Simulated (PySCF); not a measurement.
BOCl, SMILES B(=O)Cl. Heavy atoms are numbered as in [B:1](=[O:2])[Cl:3].

Coordinates come from a r2SCAN-D4/def2-TZVP optimisation.

Calculation: PBE0/def2-TZVPD in PySCF.

Mulliken values depend strongly on the basis, most of all with diffuse functions as here. ESP charges are fitted to the potential on shells at 1.4 to 2.0 van der Waals radii. Atomic charges (e), one atom of each kind:

```tsv
atom	IAO	meta-Löwdin	Mulliken	ESP fit
B1	0.40	(withheld)	0.61	0.39
O2	-0.44	(withheld)	-0.39	-0.43
Cl3	0.03	(withheld)	-0.22	0.04
```

Q: Fill in the missing entries. (An estimate is asked for; the answer gives what the named calculation found.)

A: 
- B1, meta-Löwdin: 0.36
- O2, meta-Löwdin: -0.40
- Cl3, meta-Löwdin: 0.04
